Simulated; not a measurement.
Reactions of `C[Si](N)(O)F`.

Program: an electronic-structure code. Geometries: PBE0-D4/def2-TZVP. ΔE: electronic, gas phase. CBS: MP2 limit from def2 TZ/QZ plus the TZ coupled-cluster correction, frozen cores. This one scheme is used for every species. def2 core potentials past Kr. For Ge, W outer-core shells are correlated without core-valence functions, which leaves a few kJ/mol of doubt a bond. Scalar relativity is left out up to krypton. Each species was taken in one conformer, which may not be the lowest.

Task: Order these by ΔE at CCSD(T)/CBS, lowest first. (An estimate is asked.)
A. `C[Si](N)(O)F` + H₂ → `C[SiH](O)F` + NH₃
B. `C[Si](N)(O)F` + `C#[C][Ge]([F])([F])[O]C` → `CO[Si](C)(N)O` + `C#[C][Ge]([F])([F])[F]`
C. `C[Si](N)(O)F` + `BNCCN` → `BN[Si](C)(O)F` + `NCCN`
D. `C[Si](N)(O)F` + `[BH2][GeH]([CH3])[OH]` → `B[Si](C)(N)O` + `[CH3][GeH]([OH])[F]`
E. `C[Si](N)(O)F` + `C[O][W](=[O])([F])=[S]` → `CO[Si](C)(N)F` + `[O]=[W]([OH])([F])=[S]`

Result: E (+4.0 kcal/mol), C (+6.2 kcal/mol), B (+8.4 kcal/mol), A (+13.0 kcal/mol), D (+23.7 kcal/mol).

Largest T1 diagnostic: 0.023, for `[O]=[W]([OH])([F])=[S]`.

Wall-clock times of runs on species here: PBE0-D4/def2-TZVP vibrational analysis (11 runs), 0.15 s to 3.5 min each. They ran on 2 to 4 threads of various AMD EPYC, Arm Neoverse and Intel Xeon processors (where recorded), plus one NVIDIA H100 GPU for one of the runs. Some shared hosts and GPUs; development build.
